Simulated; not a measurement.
Start from `BB(C)C[SiH3]` and change one atom or group to get `BB(C)F`.

PBE0-D4/def2-TZVP geometries, multiplicity 1. Each molecule was computed in one conformer, which needn't be the lowest.

| property | `BB(C)C[SiH3]` |
| --- | --- |
| size of the dipole moment (PBE/def2-TZVPP) / D | 0.83 |
| HOMO–LUMO gap (ωB97M-V/def2-TZVPP) / eV | 10.35 |
| HOMO energy (B3LYP/def2-TZVPP) / eV | -7.59 |
| size of the dipole moment (B3LYP/def2-TZVPP) / D | 0.77 |
| HOMO energy (PBE/def2-TZVPP) / eV | -6.46 |
| HOMO–LUMO gap (B3LYP/def2-TZVPP) / eV | 5.81 |

**Question.** What does the change do to each property? (Estimate.)

**Answer.** The program gave:
| property | `BB(C)F` | shift |
| --- | --- | --- |
| size of the dipole moment (PBE/def2-TZVPP) / D | 1.11 | 0.28 |
| HOMO–LUMO gap (ωB97M-V/def2-TZVPP) / eV | 10.30 | -0.05 |
| HOMO energy (B3LYP/def2-TZVPP) / eV | -7.84 | -0.25 |
| size of the dipole moment (B3LYP/def2-TZVPP) / D | 1.16 | 0.39 |
| HOMO energy (PBE/def2-TZVPP) / eV | -6.60 | -0.14 |
| HOMO–LUMO gap (B3LYP/def2-TZVPP) / eV | 5.64 | -0.17 |

With PBE0 the HOMO falls by 0.26 eV and the LUMO falls by 0.41 eV, so the gap narrows by about 0.15 eV. PBE moves the HOMO by -0.14 eV and ωB97M-V by -0.28 eV. Dipoles are sizes alone; their direction can turn.

B3LYP here is the variant with VWN-RPA as its local correlation; programs differ in this.

Positive LUMOs are unbound, so they and the gaps depend on the basis.

Wall times of runs on species here (9 to 15 atoms): PBE0-D4/def2-TZVPP single point (2 runs), 1.9 to 2 s each on 2 to 4 threads; B97M-V/def2-TZVPP single point, 5.5 s on 2 threads; PBE0-D4/def2-TZVP relaxation (2 runs), 11 to 20 s each on 2 to 4 threads; PBE0-D4/def2-TZVP vibrational analysis, 75 s on 2 threads. They ran on AMD EPYC 7B13 or AMD EPYC 9R45. The hosts were shared, so the times are rough. The program was a development build.
